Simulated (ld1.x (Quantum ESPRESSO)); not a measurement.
Configuration tests for boron (TM)

```
Element                 : boron (B)
Generator               : ld1.x (Quantum ESPRESSO) 7.5
Type                    : norm-conserving Troullier–Martins (Kleinman–Bylander form)
Functional              : LDA (PZ)
Relativity              : scalar-relativistic
Frozen core             : [He]
Valence charge          : 3
Reference configuration : 2s2 2p1
Partial waves           : 2s (bound): rc 1.30 bohr; 2p (bound): rc 3.00 bohr; 3d channel at 0.05 Ry: rc 2.40 bohr
Local potential         : all-electron potential smoothed inside 2.60 bohr (lloc = -1)
Core correction         : none
```

Energies are relative to the spin-unpolarised reference configuration 2s2 2p1; without spin polarisation the order of configurations can differ from experiment. Spin-polarised rows fill each open shell by Hund’s rule, majority spin first.

```tsv
valence configuration	charge	ΔE all-electron (eV)	error AE − PS (meV)
2s2 2p0	+1	8.327	+59
2s1 2p0	+2	33.631	+221
2s2 2p0.5	+0.5	2.943	+7.4
2s1 2p2	0	5.686	-9.4
2s1 2p1	+1	14.283	-47
2s0 2p3	0	11.401	-34
2s2 2p1.3	-0.3	-0.772	+0.4
2s2 2p1 (spin-polarised)	0	-0.235	+15
2s1 2p0 (spin-polarised)	+2	32.903	+296
```

Levels in the configuration 2s1 2p2:

```
level  all-electron (eV)  pseudo (eV)
   2s             -9.853       -9.909
   2p             -4.151       -4.190
```

Note: ghost state, extra bound levels that the all-electron valence spectrum of the same l lacks: s at -172.2 eV. A true bound ghost makes a file unfit for plane-wave use.

Timing: the calculation behind this took 1.9 s of wall time on one thread (processor not recorded).
